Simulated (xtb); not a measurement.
C$_{3}$H$_{9}$GeO$_{3}$, charge +1, singlet, geometry from GFN2-xTB (a state made from the parent by changing its charge). Base run: GFN0-xTB in xtb.

xtb was given this input:
```
$ xtb mol.xyz --gfn 0 --chrg 1 --json

# file mol.xyz
16

C     -0.74388521     2.76160370    -0.20125238
O      0.18274321     1.68290971     0.02205866
Ge     0.00490598    -0.00113897    -0.02863769
O      1.33734252    -0.99923524     0.28603754
C      2.73782390    -0.71705205     0.46241149
O     -1.53890434    -0.68031289    -0.18747387
C     -1.99486764    -2.04348597    -0.26459249
H     -0.82514735     2.97071131    -1.26747965
H     -1.72801615     2.55501367     0.21912194
H     -0.29912505     3.61493199     0.31346110
H      2.90681703     0.18938977     1.04354105
H      3.12300314    -1.57872069     1.01017635
H      3.23004283    -0.64146503    -0.50668615
H     -3.04095694    -2.00004349     0.04310337
H     -1.92272908    -2.40415330    -1.29019322
H     -1.44475711    -2.70250376     0.40698270
```

Variants of this job, named by their change:

```
change         ΔE vs base (kJ/mol)  HOMO-LUMO gap (eV)
-------------  -------------------  ------------------
base                          0.00                4.01
etemp = 10000                -75.5                4.01
acc = 30                      0.00                4.01
acc = 0.0001                  0.00                4.01
```
